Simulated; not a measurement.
Gas-phase electronic energies from the program, PBE0-D4/def2-TZVP geometries. CCSD(T)/CBS is the MP2 limit (def2-TZVPP, def2-QZVPP) plus CCSD(T) − MP2 in def2-TZVPP, frozen cores. This one scheme is used for every species. Functionals use def2-TZVPP. One conformer a species, not always the lowest. Close contacts that the SMILES don't draw, and that count in the energies: Al···N 2.15 Å in `NC(F)[B](F)[AlH2]`.

Consider the ligand exchange at a B–C bond: `NC(F)[B](F)[AlH2]` + `[OH][AlH2]` → `F[B]([AlH2])[O][AlH2]` + `NCF`.

| species | BLYP energy (Eh) |
| --- | --- |
| `NC(F)[B](F)[AlH2]` | -562.93758 |
| `[OH][AlH2]` | -319.52723 |
| `F[B]([AlH2])[O][AlH2]` | -687.37620 |
| `NCF` | -195.14492 |

(1) Work out ΔE.

(2) What do rigid-rotor, harmonic-oscillator terms from PBE0-D4/def2-TZVP frequencies (298.15 K, 1 bar) make of the CCSD(T)/CBS value? (Best estimate.)

Largest T1 diagnostic among the species: 0.014.

Results:

(1) ΔE = (-687.37620) + (-195.14492) − (-562.93758) − (-319.52723) = -0.05631 Eh = -1.53 eV. CCSD(T)/CBS gives -1.32 eV.

(2) The program gave: ΔZPE = +0.01 eV, ΔH = -1.29 eV, ΔS = 50 J/(mol·K), ΔG = -1.44 eV. Modes under 50 cm⁻¹ make the entropy rough.

In def2-TZVPP, CCSD(T) changes the Hartree–Fock value by +0.35 eV (the triples alone add +0.04 eV) and MP2 changes it by +0.33 eV. Leaving LDA and LC-ωPBE aside and taking each functional with its dispersion term where it has one, the values, not all of them listed here, spread over 0.26 eV, from BHLYP-D4 to revPBE-D4. LDA lies +0.15 eV from PBE without D4.

Wall times of runs on species here (5 to 11 atoms): revPBE-D4/def2-TZVPP single point (4 runs), 0.5 to 3.1 s each; PBE0-D4/def2-TZVPP single point (4 runs), 0.7 to 4.7 s each; MP2/def2-QZVPP single point (3 runs), 6 to 29 s each; PBE0-D4/def2-TZVP vibrational analysis (4 runs), 22 s to 3.3 min each. They ran on 2 to 4 threads of Arm Neoverse V2 (where recorded). Some hosts were shared, so the times are rough. The program was a development build.
